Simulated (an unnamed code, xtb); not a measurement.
## Ranking isomers of C2H5AlBr

5 gas-phase structures of C2H5AlBr, found in a search over its isomers (lower ones may exist). Each was relaxed with GFN2-xTB; where two conformers were screened, the lower at r2SCAN-D4/def2-SVP is listed:

A. `C[CH2][Al][Br]`, a doublet
B. `[CH2][CH2][AlH][Br]`, a doublet
C. `[CH2][Al]([CH3])[Br]`, a doublet
D. `C[CH][AlH][Br]`, a doublet
E. a doublet given by its coordinates

E (Å):

```xyz
9

C    -0.1602    1.1129    2.3029
C     1.1412    0.5871    1.8233
Al   -0.0619    1.1612    0.2235
Br   -1.1348   -0.3885   -1.0105
H     0.2136    2.4910   -0.4701
H    -0.1407    2.0662    2.8185
H    -0.8412    0.3930    2.7483
H     2.0155    1.1964    2.0221
H     1.3150   -0.4774    1.9559
```

Close contacts (Å): C1–C2 1.48, C1–Al3 2.08, C2–Al3 2.08, Al3–Br4 2.25, C1–H6 1.08, C1–H7 1.09, C2–H8 1.08, C2–H9 1.09, Al3–H5 1.52.

Task: Make a reasoned guess at their ranking by r2SCAN-D4/def2-SVP single-point energy.

Result: Calculated order at r2SCAN-D4/def2-SVP: A (0.0), C (6.6), E (10.4), D (11.3), B (20.4) kcal/mol. Less than 1 kcal/mol parts E and D, so the order within that pair means little.

Energies above the lowest of each column, in kcal/mol; the last columns are at B3LYP/6-31G* geometries and were run for some of them only (a dash: not run or not comparable):

```csv
structure,GFN2-xTB,HF/STO-3G,r2SCAN-D4/def2-SVP,B3LYP/6-31G*,CCSD(T)/def2-SVP + ΔMP2/def2-TZVPP
A,3.8,11.1,0.0,0.0,0.0
C,21.6,0.0,6.6,6.1,3.1
E,0.0,27.7,10.4,10.3,–
D,4.3,8.0,11.3,12.5,–
B,9.8,25.4,20.4,–,–
```

CCSD(T)/def2-SVP + ΔMP2/def2-TZVPP puts A lowest of those it was run on; GFN2-xTB picks E, HF/STO-3G picks C. Flexible structures stand in one conformer each, not always the lowest. Frequencies (B3LYP/6-31G*) were run for A, C alone. Open shells are spin-unrestricted. ΔMP2 is the change of the MP2 energy from the smaller to the larger basis.

Over these structures GFN2-xTB departs from r2SCAN-D4/def2-SVP by 9.0 kcal/mol on average once a common shift is removed. The r2SCAN-D4/def2-SVP energy: about 2.4 s on a shared host (unnamed code, xtb 6.7.1 (Pople sets with spherical d functions)).

Hardware for the timed runs behind this: 2 threads of Intel Xeon 6975P-C (Granite Rapids). The machines were shared, and the unnamed code was a development build.
